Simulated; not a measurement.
Reactions of C₅H₈O (`C=C(C)C(C)=O`).

Computed with an electronic-structure code on PBE0-D4/def2-TZVP structures; ΔE is electronic, products minus reactants. CBS: MP2 limit from def2 TZ/QZ plus the TZ coupled-cluster correction, frozen cores. This one scheme is used for every species. DFT in def2-TZVPP. For Ge, Mg outer-core shells are correlated without core-valence functions, which leaves a few kJ/mol of doubt a bond. Scalar relativity is left out up to krypton. One conformer a species, not always the lowest.

```csv
reaction,CCSD(T)/CBS(def2) (eV)
`C=C(C)C(C)=O` + `Sc1ccccc1` → `CSc1ccccc1` + `C=CC(C)=O`,0.17
`C=C(C)C(C)=O` + `[AlH3]` → `C=[C](C)[AlH2]` + `CC=O`,0.01
`C=C(C)C(C)=O` + `CC(=O)O` → `CC(=O)OC(C)=O` + `C=CC`,0.30
`C=C(C)C(C)=O` + HCl → `CC(=O)Cl` + `C=CC`,0.17
`C=C(C)C(C)=O` + `C[O][GeH]([OH])[Cl]` → `C[O][GeH]([Cl])[O]C` + `C=CC(C)=O`,0.73
`C=C(C)C(C)=O` + `CCCS` → `CCCSC` + `C=C(C)C=O`,?
`C=C(C)C(C)=O` + H₂ → `C=C(C)C=O` + CH₄,?
`C=C(C)C(C)=O` + `C[S][Mg][SH]` → `C[S][Mg][S]C` + `C=C(C)C=O`,0.56
```

Q: Fill in the missing values. (An estimate is asked.)

A: the program gave: `C=C(C)C(C)=O` + `CCCS` → `CCCSC` + `C=C(C)C=O`: +0.27 eV; `C=C(C)C(C)=O` + H₂ → `C=C(C)C=O` + CH₄: -0.48 eV.

Largest T1 diagnostic: 0.015, for `CC(=O)OC(C)=O`.

Wall times of runs on species here: PBE0-D4/def2-TZVP vibrational analysis (16 runs), 0.15 s to 4.7 min each. They ran on 2 to 4 threads of various AMD EPYC, Arm Neoverse and Intel Xeon processors (where recorded), plus one NVIDIA H100 GPU for 2 of the runs. Some shared hosts and GPUs; development build.
